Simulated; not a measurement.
All-electron atom: Sg+ in [Rn] 5f14 6d3 7s2.

Calculated with a radial shooting solver on a logarithmic mesh with Libxc functionals: scalar-relativistic Kohn-Sham, LDA (Slater exchange, Perdew-Wang correlation), spin-polarised, spherical densities, finite nucleus; open shells are filled with parallel spins first (spin-orbit coupling, left out, can overturn this in heavy ions); Fermi nuclear charge, rms radius 5.97 fm (estimated from 0.836 A^(1/3) + 0.57 fm).

Energy parts (hartree):
| part | energy |
|---|---|
| total | -40435.0453 |
| kinetic | 51203.2146 |
| electron-nucleus | -105681.4953 |
| Hartree | 14638.3004 |
| exchange-correlation | -595.0651 |

Orbitals (lengths in bohr, moments of r in powers of bohr; <r^-3> diverges for s and p1/2; r(90%) holds 90 % of the orbital's charge):
| orbital | occ. | eigenvalue (hartree) | <r^-3> | <r^4> | r(90%) | <r^2> |
|---|---|---|---|---|---|---|
| 1s up | 1 | -6085.365 | - | 8.816e-08 | 0.0205 | 0.0001704 |
| 1s down | 1 | -6085.365 | - | 8.816e-08 | 0.0205 | 0.0001704 |
| 2s up | 1 | -1206.522 | - | 0.00001115 | 0.0719 | 0.002495 |
| 2s down | 1 | -1206.520 | - | 0.00001115 | 0.0719 | 0.002495 |
| 2p up | 3 | -941.0238 | 89150 | 0.00001217 | 0.0734 | 0.002456 |
| 2p down | 3 | -941.0216 | 89150 | 0.00001217 | 0.0734 | 0.002456 |
| 3s up | 1 | -318.2897 | - | 0.0003935 | 0.175 | 0.01611 |
| 3s down | 1 | -318.2887 | - | 0.0003935 | 0.175 | 0.01611 |
| 3p up | 3 | -246.8020 | 22900 | 0.0005385 | 0.189 | 0.01855 |
| 3p down | 3 | -246.8010 | 22900 | 0.0005385 | 0.189 | 0.01855 |
| 3d up | 5 | -198.0473 | 2178 | 0.0004272 | 0.179 | 0.01570 |
| 3d down | 5 | -198.0457 | 2178 | 0.0004272 | 0.179 | 0.01570 |
| 4s up | 1 | -88.00959 | - | 0.007462 | 0.362 | 0.07237 |
| 4s down | 1 | -88.00768 | - | 0.007462 | 0.362 | 0.07237 |
| 4p up | 3 | -64.80986 | 6476 | 0.01141 | 0.403 | 0.08885 |
| 4p down | 3 | -64.80799 | 6476 | 0.01141 | 0.403 | 0.08885 |
| 4d up | 5 | -46.24385 | 575.9 | 0.01390 | 0.425 | 0.09579 |
| 4d down | 5 | -46.24171 | 576.0 | 0.01390 | 0.425 | 0.09579 |
| 4f up | 7 | -28.20207 | 134.5 | 0.01324 | 0.422 | 0.08824 |
| 4f down | 7 | -28.20007 | 134.5 | 0.01324 | 0.422 | 0.08823 |
| 5s up | 1 | -21.61448 | - | 0.1136 | 0.711 | 0.2858 |
| 5s down | 1 | -21.61033 | - | 0.1136 | 0.712 | 0.2858 |
| 5p up | 3 | -14.00293 | 1771 | 0.2007 | 0.821 | 0.3766 |
| 5p down | 3 | -13.99905 | 1771 | 0.2006 | 0.821 | 0.3766 |
| 5d up | 5 | -7.43652 | 135.1 | 0.3668 | 0.957 | 0.4968 |
| 5d down | 5 | -7.43206 | 135.2 | 0.3658 | 0.957 | 0.4963 |
| 5f up | 7 | -1.43765 | 19.74 | 1.471 | 1.34 | 0.8873 |
| 5f down | 7 | -1.42515 | 19.89 | 1.420 | 1.33 | 0.8758 |
| 6s up | 1 | -3.68687 | - | 2.426 | 1.53 | 1.305 |
| 6s down | 1 | -3.66331 | - | 2.387 | 1.52 | 1.295 |
| 6p up | 3 | -1.84337 | 294.1 | 6.592 | 1.97 | 2.105 |
| 6p down | 3 | -1.80046 | 299.8 | 6.452 | 1.96 | 2.081 |
| 6d up | 3 | -0.46827 | 10.42 | 48.98 | 3.26 | 5.309 |
| 6d down | 0 | -0.41231 | 10.29 | 55.97 | 3.37 | 5.567 |
| 7s up | 1 | -0.55056 | - | 106.5 | 3.96 | 8.484 |
| 7s down | 1 | -0.50328 | - | 120.5 | 4.09 | 8.957 |

The highest occupied level is 6d up at -12.742 eV. The density falls to 0.001 e/bohr^3 at r = 4.43 bohr.

Run time: the run behind this took 0.45 s of wall time on one thread (processor not recorded).
